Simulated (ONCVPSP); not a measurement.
# LDA (Perdew-Zunger) ONCV dataset for iodine, scalar-relativistic all-electron reference.

ONCVPSP 4.0.1 was run on this input:

```
# ATOM AND REFERENCE CONFIGURATION
# atsym  z   nc   nv     iexc    psfile
  I 53.00    6    5        3      upf
#
#   n    l    f
    1    0    2.00
    2    0    2.00
    2    1    6.00
    3    0    2.00
    3    1    6.00
    3    2   10.00
    4    0    2.00
    4    1    6.00
    4    2   10.00
    5    0    1.50
    5    1    5.50
#
# PSEUDOPOTENTIAL AND OPTIMIZATION
# lmax
    2
#
#   l,   rc,      ep,       ncon, nbas, qcut
    0    0.95    0.00    3    7   13.00
    1    1.30    0.00    3    5    8.80
    2    0.85    0.00    5    8    9.40
#
# LOCAL POTENTIAL
# lloc, lpopt,  rc(5),   dvloc0
    4    2    0.55    0.00
#
# VANDERBILT-KLEINMAN-BYLANDER PROJECTORs
# l, nproj, debl
    0    2    3.20
    1    2    2.40
    2    2    2.10
#
# MODEL CORE CHARGE
# icmod, fcfact, rcfact
    1    0.45    0.00
#
# LOG DERIVATIVE ANALYSIS
# epsh1, epsh2, depsh
   -8.00    5.00    0.04
#
# OUTPUT GRID
# rlmax, drl
    6.00    0.01
#
# TEST CONFIGURATIONS
# ncnf
    4
# nvcnf
#   n    l    f
    5
    4    0    2.00
    4    1    6.00
    4    2   10.00
    5    0    2.00
    5    1    5.00
#
    5
    4    0    2.00
    4    1    6.00
    4    2   10.00
    5    0    2.00
    5    1    4.00
#
    5
    4    0    2.00
    4    1    6.00
    4    2   10.00
    5    0    2.00
    5    1    3.00
#
    5
    4    0    2.00
    4    1    6.00
    4    2   10.00
    5    0    2.00
    5    1    1.00
#
```

Command:

```bash
oncvpsp.x < I.dat > I.out
```

The program printed (shortened: citation, most of the input echo, consistency checks and plot data are left out):

```
ONCVPSP  (Optimized Norm-Conservinng Vanderbilt PSeudopotential)
scalar-relativistic version 4.0.1

test_data: must have ncon+3 <= nbas <= ncon+5, l=   1
 for nproj=2
ERROR: test_data found   1 ERROR; stopping
```

The run stopped because the input breaks a rule of the program on the basis size: nbas must lie between ncon + 3 and ncon + 5.

The run took about 0.01 s on one core of a shared server CPU.
